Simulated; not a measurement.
The numbers below are computed, except where a source is named.
Species: the thorium ion Th85+. Configuration: [He] 2s2 2p1. Level of theory: non-relativistic Kohn-Sham, LDA (Slater exchange, Perdew-Wang correlation), spin-unpolarised, spherical densities, point nucleus; relativity is left out, which matters for an element this heavy (a radial shooting solver on a logarithmic mesh with Libxc functionals).

Normalised radial functions P(r) = r R(r), r in bohr:

```
   r/bohr * 1s, o 2p (the largest magnitude, 6.95, reaches the edge; | marks zero, & curves that meet)
0.0006118 o       *
0.0007413 o        *
0.0008982 o          *
 0.001088 o            *
 0.001319 o               *
 0.001585 o                 *
 0.001921 o                     *
 0.002327 |o                       *
  0.00282 |o                           *
 0.003417 |o                                *
  0.00414 | o                                   *
 0.005016 | o                                        *
 0.006078 |  o                                           *
 0.007364 |    o                                             *
 0.008923 |     o                                               *
  0.01081 |        o                                             *
    0.013 |          o                                          *
  0.01575 |              o                                   *
  0.01908 |                 o                           *
  0.02312 |                      o               *
  0.02801 |                          o   *
  0.03394 |                     *       o
  0.04113 |             *                 o
  0.04983 |       *                       o
  0.06038 |   *                         o
  0.07316 |*                       o
  0.08794 *                  o
   0.1066 *           o
   0.1291 *      o
   0.1564 *  o
   0.1895 *o
   0.2297 &
```

1s: eigenvalue -106490 eV, 0 radial nodes, <r> = 0.0168 bohr, 90 % of the charge inside 0.0298 bohr. 2p: eigenvalue -25477 eV, 0 radial nodes, <r> = 0.0571 bohr, 90 % of the charge inside 0.0914 bohr.

Time and hardware: the calculation behind this took 0.02 s on one thread (processor not recorded).
